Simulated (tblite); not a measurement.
Compound: C5H7O2P.
Numbering: `[CH3:1][O:2][c:3]1[o:4][c:5]([CH3:6])[cH:7][p:8]1` (hydrogens: H9, H10, H11 on C1; H12, H13, H14 on C6; H15 on C7)

Structure optimised with GFN2-xTB, isolated species.

(1) Give the optimised bond lengths and angles.

## Answers

(1) 
```json
{"bond": "C1–O2", "length (bohr)": "2.660", "order": "single"}
{"bond": "O2–C3", "length (bohr)": "2.540", "order": "single"}
{"bond": "C3–O4", "length (bohr)": "2.522", "order": "aromatic"}
{"bond": "O4–C5", "length (bohr)": "2.561", "order": "aromatic"}
{"bond": "C5–C6", "length (bohr)": "2.814", "order": "single"}
{"bond": "C5–C7", "length (bohr)": "2.557", "order": "aromatic"}
{"bond": "C7–P8", "length (bohr)": "3.346", "order": "aromatic"}
{"bond": "C3–P8", "length (bohr)": "3.255", "order": "aromatic"}
{"bond": "C1–H9, C1–H10, C1–H11", "length (bohr)": "2.065", "order": "single"}
{"bond": "C6–H12, C6–H13, C6–H14", "length (bohr)": "2.056", "order": "single"}
{"bond": "C7–H15", "length (bohr)": "2.029", "order": "single"}
```

Bonds in one row agree within 0.02 bohr and their mean is given. Orders are formal, as drawn. A selection of angles:
```json
{"angle": "C1–O2–C3", "degrees": "114.4"}
{"angle": "O2–C3–O4", "degrees": "114.0"}
{"angle": "O2–C3–P8", "degrees": "129.7"}
{"angle": "O4–C3–P8", "degrees": "116.3"}
{"angle": "C3–O4–C5", "degrees": "111.1"}
{"angle": "O4–C5–C6", "degrees": "116.3"}
{"angle": "O4–C5–C7", "degrees": "114.3"}
{"angle": "C6–C5–C7", "degrees": "129.4"}
{"angle": "C5–C7–P8", "degrees": "111.9"}
{"angle": "C3–P8–C7", "degrees": "86.4"}
```

Dihedral angles: C1–O2–C3–O4 180° (antiperiplanar).

The C–O distances run from 1.335 Å (C3–O4, aromatic) to 1.407 Å (C1–O2, drawn single), a spread of 0.072 Å. Of the pairs four or more bonds apart, P8···H9 is among the closest relative to their van der Waals radii: 2.89 Å, 96 % of the sum of Bondi's values. The 5-membered ring C3–O4–C5–C7–P8 has internal angles of 86.4° to 116.3° (sum 540°, against 540° for a flat polygon); it is planar, 0.00 Å rms from its mean plane, widest ring torsion 0°. P8 (phosphorus bonded to 2 C) is bent (angle 86.4°). The C–C distances run from 1.353 Å (C5–C7, aromatic) to 1.489 Å (C5–C6, drawn single), a spread of 0.136 Å. The 8 heavy atoms lie in one plane (0.002 Å rms). The C–P distances run from 1.723 Å (C3–P8, aromatic) to 1.771 Å (C7–P8, aromatic), a spread of 0.048 Å.

Point group: Cs (tolerance 0.08 Å). Its GFN2-xTB frequencies are all real (lowest 71 cm⁻¹). The numbers are those of one conformer. 2 starts were optimised and ended at 0.00 and 0.48 kcal/mol (GFN2-xTB); the lowest of these is shown.

All values are computed, not measured.

Wall times with 15 atoms in the input: GFN2-xTB harmonic vibrations run, 0.46 s; GFN2-xTB geometry optimisation, 0.55 s. They ran on one thread of Arm Neoverse V1. The times give a sense of scale, and aren't a controlled comparison. The hosts were shared with other jobs, which can slow a run.
